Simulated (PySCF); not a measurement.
Geometry:
| atom | x (Å) | y (Å) | z (Å) |
| --- | --- | --- | --- |
| N1 | -1.230 | 1.699 | -1.850 |
| C2 | -1.404 | 0.673 | -1.339 |
| C3 | -1.550 | -0.585 | -0.640 |
| Si4 | -0.803 | -0.473 | 1.127 |
| Si5 | 1.472 | 0.111 | 0.894 |
| N6 | 1.732 | 0.400 | -0.795 |
| H7 | -2.613 | -0.870 | -0.589 |
| H8 | -1.007 | -1.367 | -1.195 |
| H9 | -1.602 | 0.522 | 1.905 |
| H10 | -0.986 | -1.818 | 1.757 |
| H11 | 1.797 | 1.226 | 1.848 |
| H12 | 2.324 | -1.054 | 1.286 |
| H13 | 1.178 | 1.111 | -1.267 |
| H14 | 2.684 | 0.399 | -1.147 |

Geometry: PBE0-D3(BJ)/def2-SVP; GIAO shifts from PySCF, gas phase, non-relativistic, averaged over equivalent atoms.

At PBE0/pcSseg-1 (156 basis functions, 23 s wall time on 1 thread of an Arm Neoverse V1, shared host):
```tsv
atoms	δ (ppm)
N1	299.8
N6	-1.3
C2	126.6
C3	-3.6
Si5	-52.7
Si4	-65.8
H11/H12	5.00
H9/H10	4.05
H7/H8	1.76
H13/H14	0.53
```

δ = σ(ref) − σ, references computed at the same level: 15N (265.67 ppm) against NH3; 13C (184.41 ppm), 29Si (351.99 ppm), 1H (31.27 ppm) against TMS.

Problem. Predict the values at KT2/pcSseg-2 on the same geometry.

Solution. 
| atoms | δ at KT2/pcSseg-2 | change |
| --- | --- | --- |
| N1 | 275.1 | -24.7 |
| N6 | 2.2 | +3.5 |
| C2 | 117.8 | -8.8 |
| C3 | -2.3 | +1.3 |
| Si5 | -52.8 | -0.1 |
| Si4 | -69.8 | -4.0 |
| H11/H12 | 5.34 | +0.34 |
| H9/H10 | 4.18 | +0.13 |
| H7/H8 | 1.98 | +0.22 |
| H13/H14 | 0.64 | +0.11 |

Scale: 15N (260.12 ppm) against NH3; 13C (182.28 ppm), 29Si (350.99 ppm), 1H (31.18 ppm) against TMS (reference shieldings calculated alike).

The largest change is at N1 (nitrile nitrogen). Cost: 342 basis functions, 82 s wall time on 1 thread of an Arm Neoverse V1, shared host.

Experimental scales use liquid or dissolved standards, which lie at an offset from isolated NH3 (liquid NH3: subtract about 20 ppm). Unscaled 15N shifts of sp2 nitrogen come out 20 to 40 ppm too high even then.
